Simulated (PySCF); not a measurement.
PySCF input file for C3H5, SMILES [CH]1CC1, multiplicity 2, ωB97X/def2-TZVPD. Coordinates come from a B3LYP-D3(BJ)/def2-TZVP optimisation.

```python
import numpy as np
from pyscf import gto, scf, dft, lo
from pyscf.data import radii
from pyscf.prop.polarizability import uks as pol

mol = gto.M(
    atom='''
    C     0.16691183   -0.86763151    0.00000000
    C    -0.03053461    0.36213666    0.76619611
    C    -0.03053460    0.36213666   -0.76619611
    H    -0.34934576   -1.81441040    0.00000001
    H    -0.96645033    0.51255989    1.29576625
    H     0.82359535    0.82471990    1.25074799
    H     0.82359534    0.82471990   -1.25074801
    H    -0.96645033    0.51255988   -1.29576626
    ''',
    basis='def2-TZVPD',
    charge=0,
    spin=1,
    max_memory=1600,
    verbose=4,
)
mf = dft.UKS(mol, xc='wb97x').density_fit(auxbasis='def2-universal-jkfit')
mf.grids.level = 3
mf.conv_tol = 1e-10
mf.max_cycle = 100
mf.kernel()
fine, coarse = mf.grids, dft.Grids(mol).set(level=1).build(with_non0tab=True)
for _ in range(3):  # follow internal instabilities
    mf.grids = coarse
    mo, _, stable, _ = mf.stability(return_status=True, nroots=4)
    mf.grids = fine
    if stable:
        break
    mf.kernel(mf.make_rdm1(mo, mf.mo_occ))
mf.analyze()

dm = mf.make_rdm1()
dma, dmb = (dm[0], dm[1]) if dm.ndim == 3 else (dm / 2, dm / 2)
S, Zs, sl = mol.intor('int1e_ovlp'), mol.atom_charges(), mol.aoslice_by_atom()[:, 2:]
def atom_sum(d, blocks=sl):
    return np.array([d[p0:p1].sum() for p0, p1 in blocks])
pop = {'Mulliken': (atom_sum(np.diag(dma @ S)), atom_sum(np.diag(dmb @ S)))}
for name, c in (('lowdin', lo.orth_ao(mol, 'lowdin', pre_orth_ao=None)), ('meta_lowdin', lo.orth_ao(mol, 'meta_lowdin'))):
    c = S @ c
    pop[name] = (atom_sum(np.diag(c.T @ dma @ c)), atom_sum(np.diag(c.T @ dmb @ c)))

for name, (a, b) in pop.items():
    print(name, 'charges', (Zs - a - b).round(4), 'spin', (a - b).round(4))
PS, RS = (dma + dmb) @ S, (dma - dmb) @ S
mayer = np.array([[(PS[a:b, c:d] * PS[c:d, a:b].T + RS[a:b, c:d] * RS[c:d, a:b].T).sum() for c, d in sl] for a, b in sl])
c = S @ lo.orth_ao(mol, 'lowdin', pre_orth_ao=None)
wa, wb = c.T @ dma @ c, c.T @ dmb @ c
wiberg = np.array([[2 * (wa[a:b, e:f]**2 + wb[a:b, e:f]**2).sum() for e, f in sl] for a, b in sl])
for i in range(mol.natm):
    for j in range(i):
        if max(mayer[i, j], wiberg[i, j]) > 0.1:
            print(f'bond order {mol.atom_symbol(j)}{j + 1}-{mol.atom_symbol(i)}{i + 1}: Mayer {mayer[i, j]:.3f}, Wiberg (Lowdin) {wiberg[i, j]:.3f}')
# multipoles about the centre of nuclear charge
Zn = np.array([gto.charge(mol.atom_pure_symbol(i)) for i in range(mol.natm)])
O = Zn @ mol.atom_coords() / Zn.sum()
R = mol.atom_coords() - O
with mol.with_common_orig(O):
    r, rr = mol.intor('int1e_r'), mol.intor('int1e_rr').reshape(3, 3, mol.nao, mol.nao)
dip = (Zs @ R - np.einsum('xij,ij->x', r, dma + dmb)) * 2.541746473
q2 = np.einsum('a,ax,ay->xy', Zs, R, R) - np.einsum('xyij,ij->xy', rr, dma + dmb)
quad = (1.5 * q2 - 0.5 * np.trace(q2) * np.eye(3)) * 1.3450342
print('dipole / D', dip.round(4), 'traceless quadrupole (Buckingham) / D A', quad.round(4))
# charges fitted to the electrostatic potential on shells of 1.4 to 2.0 van der Waals radii
rv = radii.VDW[Zn]
leb = dft.LebedevGrid.MakeAngularGrid(50)[:, :3]
pts = np.vstack([p for s in (1.4, 1.6, 1.8, 2.0) for i in range(mol.natm) for p in [mol.atom_coord(i) + s * rv[i] * leb]
                 for p in [p[(np.linalg.norm(p[:, None] - mol.atom_coords(), axis=2) >= s * rv - 1e-6).all(1)]]])
A = 1 / np.linalg.norm(pts[:, None] - mol.atom_coords(), axis=2)
V = A @ Zs - np.hstack([np.einsum('gij,ij->g', mol.intor('int1e_grids', grids=p), dma + dmb) for p in np.array_split(pts, 40)])
n = mol.natm
esp = np.linalg.solve(np.block([[A.T @ A, np.ones((n, 1))], [np.ones((1, n)), np.zeros((1, 1))]]), np.r_[A.T @ V, mol.charge])[:n]
print('ESP charges', esp.round(4))
p = pol.Polarizability(mf)
p.max_cycle_cphf = 60
try:
    alpha = p.polarizability()
except RuntimeError as err:
    print('polarisability failed:', err)
```

Program output:

```
PySCF version 2.14.0

[INPUT] verbose = 4
[INPUT] num. atoms = 8
[INPUT] num. electrons = 23
[INPUT] charge = 0
[INPUT] spin (= nelec alpha-beta = 2S) = 1
[INPUT] symmetry False subgroup None
[INPUT] Mole.unit = angstrom
[INPUT] Symbol           X                Y                Z      unit          X                Y                Z       unit  Magmom
[INPUT]  1 C      0.166911830000  -0.867631510000   0.000000000000 AA    0.315417645650  -1.639585930943   0.000000000000 Bohr   0.0
[INPUT]  2 C     -0.030534610000   0.362136660000   0.766196110000 AA   -0.057702050220   0.684339107065   1.447900805607 Bohr   0.0
[INPUT]  3 C     -0.030534600000   0.362136660000  -0.766196110000 AA   -0.057702031323   0.684339107065  -1.447900805607 Bohr   0.0
[INPUT]  4 H     -0.349345760000  -1.814410400000   0.000000010000 AA   -0.660167809178  -3.428738733563   0.000000018897 Bohr   0.0
[INPUT]  5 H     -0.966450330000   0.512559890000   1.295766250000 AA   -1.826326436696   0.968597814537   2.448643333955 Bohr   0.0
[INPUT]  6 H      0.823595350000   0.824719900000   1.250747990000 AA    1.556369648965   1.558494740479   2.363571151950 Bohr   0.0
[INPUT]  7 H      0.823595340000   0.824719900000  -1.250748010000 AA    1.556369630068   1.558494740479  -2.363571189745 Bohr   0.0
[INPUT]  8 H     -0.966450330000   0.512559880000  -1.295766260000 AA   -1.826326436696   0.968597795640  -2.448643352852 Bohr   0.0

nuclear repulsion = 69.3083724443683
number of shells = 64
number of NR pGTOs = 211
number of NR cGTOs = 156
basis = def2-TZVPD
ecp = {}


[settings echo left out]
init E= -117.673177863015
  alpha nocc = 12  HOMO = -0.162865361442776  LUMO = 0.0612509283353088
  beta  nocc = 11  HOMO = -0.340076512690391  LUMO = -0.162865361442776

WARN: HOMO -0.162865361442776 >= LUMO -0.162865361442776

cycle= 1 E= -117.210067909535  delta_E= 0.463  |g|= 0.126  |ddm|= 1.49
  alpha nocc = 12  HOMO = -0.298786299537579  LUMO = 0.0887195413655929
[...]
spin_pop of  2 C 4f-2      0.00001
spin_pop of  2 C 4f-1     -0.00000
spin_pop of  2 C 4f+0     -0.00000
spin_pop of  2 C 4f+1      0.00000
spin_pop of  2 C 4f+2      0.00002
spin_pop of  2 C 4f+3     -0.00000
spin_pop of  3 H 1s       -0.02033
spin_pop of  3 H 2s        0.00045
spin_pop of  3 H 3s        0.00011
spin_pop of  3 H 2px       0.00104
spin_pop of  3 H 2py       0.00014
spin_pop of  3 H 2pz      -0.00001
spin_pop of  3 H 3px       0.00066
spin_pop of  3 H 3py       0.00001
spin_pop of  3 H 3pz       0.00003
spin_pop of  4 H 1s        0.02274
spin_pop of  4 H 2s        0.00014
spin_pop of  4 H 3s        0.00003
spin_pop of  4 H 2px       0.00001
spin_pop of  4 H 2py       0.00010
spin_pop of  4 H 2pz       0.00010
spin_pop of  4 H 3px       0.00002
spin_pop of  4 H 3py       0.00000
spin_pop of  4 H 3pz       0.00001
spin_pop of  5 H 1s        0.02656
spin_pop of  5 H 2s        0.00022
spin_pop of  5 H 3s        0.00004
spin_pop of  5 H 2px       0.00008
spin_pop of  5 H 2py       0.00001
spin_pop of  5 H 2pz      -0.00001
spin_pop of  5 H 3px       0.00003
spin_pop of  5 H 3py       0.00012
spin_pop of  5 H 3pz       0.00010
spin_pop of  6 H 1s        0.02656
spin_pop of  6 H 2s        0.00022
spin_pop of  6 H 3s        0.00004
spin_pop of  6 H 2px       0.00008
spin_pop of  6 H 2py       0.00001
spin_pop of  6 H 2pz      -0.00001
spin_pop of  6 H 3px       0.00003
spin_pop of  6 H 3py       0.00012
spin_pop of  6 H 3pz       0.00010
spin_pop of  7 H 1s        0.02274
spin_pop of  7 H 2s        0.00014
spin_pop of  7 H 3s        0.00003
spin_pop of  7 H 2px       0.00001
spin_pop of  7 H 2py       0.00010
spin_pop of  7 H 2pz       0.00010
spin_pop of  7 H 3px       0.00002
spin_pop of  7 H 3py       0.00000
spin_pop of  7 H 3pz       0.00001
 ** Mulliken Spin Density (per atom)  **
spin density of  0 C =      0.95644
spin density of  1 C =     -0.01956
spin density of  2 C =     -0.01956
spin density of  3 H =     -0.01789
spin density of  4 H =      0.02314
spin density of  5 H =      0.02714
spin density of  6 H =      0.02714
spin density of  7 H =      0.02314
 ** Mulliken pop alpha/beta on meta-lowdin orthogonal AOs **
 ** Mulliken pop       alpha | beta **
pop of  0 C 1s        0.99995 | 0.99996
pop of  0 C 2s        0.57512 | 0.47576
pop of  0 C 3s        0.00213 | 0.00110
pop of  0 C 4s        0.00029 | 0.00023
pop of  0 C 5s        0.00019 | 0.00019
pop of  0 C 6s        0.00012 | 0.00010
pop of  0 C 2px       0.87086 | 0.09888
pop of  0 C 2py       0.52710 | 0.47608
pop of  0 C 2pz       0.55946 | 0.53061
pop of  0 C 3px       0.00446 | 0.00087
pop of  0 C 3py       0.00200 | 0.00153
pop of  0 C 3pz       0.00085 | 0.00068
pop of  0 C 4px       0.00006 | 0.00004
pop of  0 C 4py       0.00013 | 0.00015
pop of  0 C 4pz       0.00020 | 0.00028
pop of  0 C 3dxy      0.00080 | 0.00102
pop of  0 C 3dyz      0.00069 | 0.00068
pop of  0 C 3dz^2     0.00061 | 0.00042
pop of  0 C 3dxz      0.00016 | 0.00032
pop of  0 C 3dx2-y2    0.00137 | 0.00200
pop of  0 C 4dxy      0.00039 | 0.00027
pop of  0 C 4dyz      0.00010 | 0.00015
pop of  0 C 4dz^2     0.00014 | 0.00013
pop of  0 C 4dxz      0.00007 | 0.00003
pop of  0 C 4dx2-y2    0.00012 | 0.00015
pop of  0 C 5dxy      0.00066 | 0.00008
pop of  0 C 5dyz      0.00006 | 0.00006
pop of  0 C 5dz^2     0.00013 | 0.00005
pop of  0 C 5dxz      0.00003 | 0.00001
pop of  0 C 5dx2-y2    0.00006 | 0.00004
pop of  0 C 4f-3      0.00032 | 0.00045
pop of  0 C 4f-2      0.00001 | 0.00003
pop of  0 C 4f-1      0.00028 | 0.00021
pop of  0 C 4f+0      0.00002 | 0.00001
pop of  0 C 4f+1      0.00005 | 0.00001
pop of  0 C 4f+2      0.00001 | 0.00006
pop of  0 C 4f+3      0.00038 | 0.00033
pop of  1 C 1s        0.99995 | 0.99995
pop of  1 C 2s        0.48680 | 0.49148
pop of  1 C 3s        0.00136 | 0.00114
pop of  1 C 4s        0.00037 | 0.00031
pop of  1 C 5s        0.00019 | 0.00014
pop of  1 C 6s        0.00014 | 0.00011
pop of  1 C 2px       0.56184 | 0.56997
pop of  1 C 2py       0.54862 | 0.56177
pop of  1 C 2pz       0.49615 | 0.49266
pop of  1 C 3px       0.00122 | 0.00097
pop of  1 C 3py       0.00087 | 0.00083
pop of  1 C 3pz       0.00146 | 0.00137
pop of  1 C 4px       0.00012 | 0.00010
pop of  1 C 4py       0.00017 | 0.00015
pop of  1 C 4pz       0.00011 | 0.00010
pop of  1 C 3dxy      0.00103 | 0.00019
pop of  1 C 3dyz      0.00106 | 0.00091
pop of  1 C 3dz^2     0.00118 | 0.00115
pop of  1 C 3dxz      0.00021 | 0.00018
pop of  1 C 3dx2-y2    0.00099 | 0.00096
pop of  1 C 4dxy      0.00021 | 0.00011
pop of  1 C 4dyz      0.00005 | 0.00006
pop of  1 C 4dz^2     0.00017 | 0.00011
pop of  1 C 4dxz      0.00034 | 0.00030
pop of  1 C 4dx2-y2    0.00019 | 0.00018
pop of  1 C 5dxy      0.00064 | 0.00001
pop of  1 C 5dyz      0.00011 | 0.00010
pop of  1 C 5dz^2     0.00010 | 0.00006
pop of  1 C 5dxz      0.00015 | 0.00003
pop of  1 C 5dx2-y2    0.00008 | 0.00007
pop of  1 C 4f-3      0.00019 | 0.00017
pop of  1 C 4f-2      0.00021 | 0.00019
pop of  1 C 4f-1      0.00019 | 0.00019
pop of  1 C 4f+0      0.00019 | 0.00020
pop of  1 C 4f+1      0.00003 | 0.00003
pop of  1 C 4f+2      0.00035 | 0.00033
pop of  1 C 4f+3      0.00006 | 0.00006
pop of  2 C 1s        0.99995 | 0.99995
pop of  2 C 2s        0.48680 | 0.49148
pop of  2 C 3s        0.00136 | 0.00114
pop of  2 C 4s        0.00037 | 0.00031
pop of  2 C 5s        0.00019 | 0.00014
pop of  2 C 6s        0.00014 | 0.00011
pop of  2 C 2px       0.56184 | 0.56997
pop of  2 C 2py       0.54862 | 0.56177
pop of  2 C 2pz       0.49615 | 0.49266
pop of  2 C 3px       0.00122 | 0.00097
pop of  2 C 3py       0.00087 | 0.00083
pop of  2 C 3pz       0.00146 | 0.00137
pop of  2 C 4px       0.00012 | 0.00010
pop of  2 C 4py       0.00017 | 0.00015
pop of  2 C 4pz       0.00011 | 0.00010
pop of  2 C 3dxy      0.00103 | 0.00019
pop of  2 C 3dyz      0.00106 | 0.00091
pop of  2 C 3dz^2     0.00118 | 0.00115
pop of  2 C 3dxz      0.00021 | 0.00018
pop of  2 C 3dx2-y2    0.00099 | 0.00096
pop of  2 C 4dxy      0.00021 | 0.00011
pop of  2 C 4dyz      0.00005 | 0.00006
pop of  2 C 4dz^2     0.00017 | 0.00011
pop of  2 C 4dxz      0.00034 | 0.00030
pop of  2 C 4dx2-y2    0.00019 | 0.00018
pop of  2 C 5dxy      0.00064 | 0.00001
pop of  2 C 5dyz      0.00011 | 0.00010
pop of  2 C 5dz^2     0.00010 | 0.00006
pop of  2 C 5dxz      0.00015 | 0.00003
pop of  2 C 5dx2-y2    0.00008 | 0.00007
pop of  2 C 4f-3      0.00019 | 0.00017
pop of  2 C 4f-2      0.00021 | 0.00019
pop of  2 C 4f-1      0.00019 | 0.00019
pop of  2 C 4f+0      0.00019 | 0.00020
pop of  2 C 4f+1      0.00003 | 0.00003
pop of  2 C 4f+2      0.00035 | 0.00033
pop of  2 C 4f+3      0.00006 | 0.00006
pop of  3 H 1s        0.42069 | 0.44102
pop of  3 H 2s        0.00250 | 0.00205
pop of  3 H 3s        0.00139 | 0.00127
pop of  3 H 2px       0.00129 | 0.00025
pop of  3 H 2py       0.00067 | 0.00053
pop of  3 H 2pz       0.00008 | 0.00009
pop of  3 H 3px       0.00080 | 0.00014
pop of  3 H 3py       0.00027 | 0.00026
pop of  3 H 3pz       0.00018 | 0.00015
pop of  4 H 1s        0.44800 | 0.42527
pop of  4 H 2s        0.00197 | 0.00183
pop of  4 H 3s        0.00117 | 0.00114
pop of  4 H 2px       0.00034 | 0.00033
pop of  4 H 2py       0.00030 | 0.00021
pop of  4 H 2pz       0.00046 | 0.00036
pop of  4 H 3px       0.00020 | 0.00018
pop of  4 H 3py       0.00023 | 0.00023
pop of  4 H 3pz       0.00027 | 0.00026
pop of  5 H 1s        0.44620 | 0.41965
pop of  5 H 2s        0.00205 | 0.00183
pop of  5 H 3s        0.00119 | 0.00115
pop of  5 H 2px       0.00036 | 0.00029
pop of  5 H 2py       0.00027 | 0.00026
pop of  5 H 2pz       0.00040 | 0.00040
pop of  5 H 3px       0.00025 | 0.00022
pop of  5 H 3py       0.00024 | 0.00012
pop of  5 H 3pz       0.00039 | 0.00029
pop of  6 H 1s        0.44620 | 0.41965
pop of  6 H 2s        0.00205 | 0.00183
pop of  6 H 3s        0.00119 | 0.00115
pop of  6 H 2px       0.00036 | 0.00029
pop of  6 H 2py       0.00027 | 0.00026
pop of  6 H 2pz       0.00040 | 0.00040
pop of  6 H 3px       0.00025 | 0.00022
pop of  6 H 3py       0.00024 | 0.00012
pop of  6 H 3pz       0.00039 | 0.00029
pop of  7 H 1s        0.44800 | 0.42527
pop of  7 H 2s        0.00197 | 0.00183
pop of  7 H 3s        0.00117 | 0.00114
pop of  7 H 2px       0.00034 | 0.00033
pop of  7 H 2py       0.00030 | 0.00021
pop of  7 H 2pz       0.00046 | 0.00036
pop of  7 H 3px       0.00020 | 0.00018
pop of  7 H 3py       0.00023 | 0.00023
pop of  7 H 3pz       0.00027 | 0.00026
In total            12.00000 | 11.00000
 [note: PySCF takes these on meta-Lowdin orbitals]
 ** Mulliken atomic charges   ( Nelec_alpha | Nelec_beta ) **
charge of  0C =     -0.14234  (     3.54939      2.59295 )
charge of  1C =     -0.23374  (     3.10709      3.12665 )
charge of  2C =     -0.23374  (     3.10709      3.12665 )
charge of  3H =      0.12637  (     0.42787      0.44576 )
charge of  4H =      0.11728  (     0.45293      0.42979 )
charge of  5H =      0.12445  (     0.45135      0.42420 )
charge of  6H =      0.12445  (     0.45135      0.42420 )
charge of  7H =      0.11728  (     0.45293      0.42979 )
Dipole moment(X, Y, Z, Debye): -0.54476,  0.28398, -0.00000
Mulliken charges [-0.3757 -0.4181 -0.4181  0.2769  0.2435  0.224   0.224   0.2435] spin [0.7062 0.0697 0.0697 0.069  0.0201 0.0227 0.0227 0.0201]
lowdin charges [-0.0686 -0.1863 -0.1863  0.0763  0.0913  0.0911  0.0911  0.0913] spin [0.6989 0.0991 0.0991 0.0412 0.0123 0.0186 0.0186 0.0123]
meta_lowdin charges [-0.1423 -0.2337 -0.2337  0.1264  0.1173  0.1244  0.1244  0.1173] spin [ 0.9564 -0.0196 -0.0196 -0.0179  0.0231  0.0271  0.0271  0.0231]
bond order C1-C2: Mayer 0.947, Wiberg (Lowdin) 1.542
bond order C1-C3: Mayer 0.947, Wiberg (Lowdin) 1.542
bond order C2-C3: Mayer 0.819, Wiberg (Lowdin) 1.375
bond order C1-H4: Mayer 0.927, Wiberg (Lowdin) 0.907
bond order C2-H4: Mayer 0.012, Wiberg (Lowdin) 0.161
bond order C3-H4: Mayer 0.012, Wiberg (Lowdin) 0.161
bond order C1-H5: Mayer 0.012, Wiberg (Lowdin) 0.161
bond order C2-H5: Mayer 0.931, Wiberg (Lowdin) 0.838
bond order C3-H5: Mayer -0.010, Wiberg (Lowdin) 0.142
bond order C1-H6: Mayer 0.029, Wiberg (Lowdin) 0.165
bond order C2-H6: Mayer 0.943, Wiberg (Lowdin) 0.835
bond order C3-H6: Mayer -0.011, Wiberg (Lowdin) 0.147
bond order H5-H6: Mayer 0.020, Wiberg (Lowdin) 0.107
bond order C1-H7: Mayer 0.029, Wiberg (Lowdin) 0.165
bond order C2-H7: Mayer -0.011, Wiberg (Lowdin) 0.147
bond order C3-H7: Mayer 0.943, Wiberg (Lowdin) 0.835
bond order C1-H8: Mayer 0.012, Wiberg (Lowdin) 0.161
bond order C2-H8: Mayer -0.010, Wiberg (Lowdin) 0.142
bond order C3-H8: Mayer 0.931, Wiberg (Lowdin) 0.838
bond order H7-H8: Mayer 0.020, Wiberg (Lowdin) 0.107
dipole / D [-0.5448  0.284  -0.    ] traceless quadrupole (Buckingham) / D A [[ 0.6514  2.0541 -0.    ]
 [ 2.0541 -0.434  -0.    ]
 [-0.     -0.     -0.2174]]
ESP charges [-0.1669 -0.3151 -0.3151  0.1565  0.1595  0.1608  0.1608  0.1595]
Isotropic polarizability 35.3050887099
Polarizability anisotropy 6.01284076808
```

Self-consistency was reached.
